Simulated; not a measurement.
The numbers below are computed, except where a source is named.
Question: Am56+, configuration [Kr] 4d3. Level of theory: Dirac Kohn-Sham, relativistic LDA (MacDonald-Vosko exchange, VWN5 correlation), spin-unpolarised, spherical densities, finite nucleus; open shells fill j = l - 1/2 first; Fermi nuclear charge, rms radius 5.9048 fm (a radial shooting solver on a logarithmic mesh with Libxc functionals). Some entries of the table are withheld. Estimate them.

orbital,occ.,eigenvalue (eV),<r> (bohr),<1/r> (bohr^-1)
1s1/2,2,-127168.1,0.01309,129.0
2s1/2,2,-26565.96,0.05403,32.89
2p1/2,2,-25791.49,0.04354,32.86
2p3/2,4,-21366.27,0.05409,23.59
3s1/2,2,-8973.381,0.1392,12.10
3p1/2,2,-8624.761,0.1303,12.01
3p3/2,4,-7565.038,0.1483,9.556
3d3/2,4,(1),0.1274,(2)
3d5/2,6,(3),0.1326,(4)
4s1/2,2,(5),0.2805,5.722
4p1/2,2,(6),0.2752,5.643
4p3/2,4,(7),0.3019,4.789
4d3/2,3,-3443.247,0.2881,4.672
4d5/2,0,-3371.484,0.2953,4.502

Answer: 
(1) 3d3/2 eigenvalue (eV): -7024.764
(2) 3d3/2 <1/r> (bohr^-1): 9.441
(3) 3d5/2 eigenvalue (eV): -6810.087
(4) 3d5/2 <1/r> (bohr^-1): 8.961
(5) 4s1/2 eigenvalue (eV): -4190.871
(6) 4p1/2 eigenvalue (eV): -4034.273
(7) 4p3/2 eigenvalue (eV): -3681.520

Time and hardware: the run behind this took 0.09 s of wall time on one thread (processor not recorded).
